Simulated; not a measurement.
The mendelevium ion Md3+, configuration [Rn] 5f10 7s2 (not the ground configuration). Method: Dirac Kohn-Sham, PBE, spin-unpolarised, spherical densities, finite nucleus; open shells are shared between the two j in proportion to 2j + 1; Fermi nuclear charge, rms radius 5.89 fm (estimated from 0.836 A^(1/3) + 0.57 fm); computed with a radial shooting solver on a logarithmic mesh with Libxc functionals. Some entries of the table are withheld. Estimate them.

orbital     occ.  eigenvalue (eV)  r(max) (bohr)
1s1/2          2        -145811.3       0.006779
2s1/2          2              (1)        0.04183
2p1/2          2        -27415.00        0.02891
2p3/2          4        -21257.00        0.03909
3s1/2          2        -7381.030         0.1188
3p1/2          2        -6970.710         0.1092
3p3/2          4        -5517.591         0.1292
3d3/2          4              (2)        0.09856
3d5/2          6              (3)         0.1037
4s1/2          2        -2011.984         0.2633
4p1/2          2        -1819.528         0.2583
4p3/2          4        -1423.224         0.2959
4d3/2          4        -1119.621            (4)
4d5/2          6        -1049.668            (5)
4f5/2          6        -649.6851         0.2437
4f7/2          8        -630.1304         0.2481
5s1/2          2        -499.9824         0.5344
5p1/2          2        -419.6739         0.5444
5p3/2          4        -315.7614         0.6185
5d3/2          4        -197.8822            (6)
5d5/2          6        -182.4103            (7)
6s1/2          2        -103.5924          1.103
6p1/2          2              (8)          1.182
6p3/2          4              (9)          1.374
5f5/2    4.28571         -51.2086         0.7822
5f7/2    5.71429         -48.7135         0.7974
7s1/2          2         -28.8804          2.510

Answer. 
(1) 2s1/2 eigenvalue (eV): -28288.36
(2) 3d3/2 eigenvalue (eV): -4871.805
(3) 3d5/2 eigenvalue (eV): -4594.828
(4) 4d3/2 r(max) (bohr): 0.2823
(5) 4d5/2 r(max) (bohr): 0.2927
(6) 5d3/2 r(max) (bohr): 0.6524
(7) 5d5/2 r(max) (bohr): 0.6752
(8) 6p1/2 eigenvalue (eV): -78.1574
(9) 6p3/2 eigenvalue (eV): -59.5567

Time and hardware: the calculation behind this took 0.18 s of wall time on one thread (processor not recorded).
